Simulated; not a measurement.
A nudged elastic band was laid between two geometries of CH6BSn (9 atoms, charge 1, multiplicity 1).

Computed with an electronic-structure code, RKS PBE-D4/def2-SVP.

```
movable images  : 7
climbing image  : yes
spring          : 5.0 eV/Å²
optimiser       : quadratic models (default)
start path      : IDPP
force threshold : 0.03 eV/Å
iteration limit : 60
end points      : relaxed
```

First end point:

```xyz
9
Properties=species:S:1:pos:R:3
B -0.409 0.555 -1.513
C -0.007 1.081 -0.252
Sn 0.211 -1.016 0.904
H -0.741 0.034 -2.538
H -0.774 1.616 0.349
H 1.004 1.534 -0.166
H 1.628 -1.669 0.205
H -1.254 -1.832 0.558
H 0.342 -0.305 2.452
```

Last end point:

```xyz
9
Properties=species:S:1:pos:R:3
B -0.993 1.170 -0.637
C 0.346 0.709 -0.782
Sn 0.240 -1.055 0.849
H -2.130 1.495 -0.453
H 0.616 0.173 -1.718
H 1.165 1.359 -0.403
H 1.842 -1.584 0.574
H -1.019 -2.055 0.264
H -0.067 -0.213 2.306
```

**Question.** What changes between the two ends?

**Answer.** No bond is made or broken. The dihedral H5–C2–Sn3–H9 goes from -48 to 176°.

**Question.** Give the energies along the band, and the barrier.

**Answer.** It converged. The highest image is number 4 of 0 to 8, 28.3 kcal/mol above the ends, which have the same energy within 2 meV. A vibrational analysis at the climbing image gives one clearly imaginary mode, 733i cm⁻¹: a first-order saddle point. Limits of this set-up: the dipole of an ion depends on the origin.

```tsv
image	path coordinate (Å)	energy (kcal/mol)	dihedral H5–C2–Sn3–H9 (°)
0	0.00	0.0	-48
1	0.78	0.1	-27
2	1.55	2.7	-28
3	2.33	14.6	-55
4	3.11	28.3	-120
5	3.99	12.4	171
6	4.86	1.1	142
7	5.74	0.1	154
8	6.62	0.0	176
```

**Question.** What is the geometry of the highest image?

**Answer.** 
```xyz
9
Properties=species:S:1:pos:R:3
B -0.973 0.544 -0.767
C 0.140 1.103 -0.178
Sn 0.529 -1.198 0.637
H -1.967 0.210 -1.335
H -0.418 1.951 -0.747
H 1.025 1.543 0.292
H 2.033 -1.383 -0.150
H -0.831 -1.992 -0.043
H 0.461 -0.779 2.291
```

**Question.** What are the harmonic wavenumbers there?

**Answer.** 733i, 122, 205, 286, 378, 420, 546, 635, 647, 657, 676, 684, 778, 1237, 1490, 1900, 1943, 1961, 2648, 2781, 3238 cm⁻¹.

The band took 18 iterations and about 5 core-minutes.

The run took 4.9 min on 1 CPU thread of a shared host.
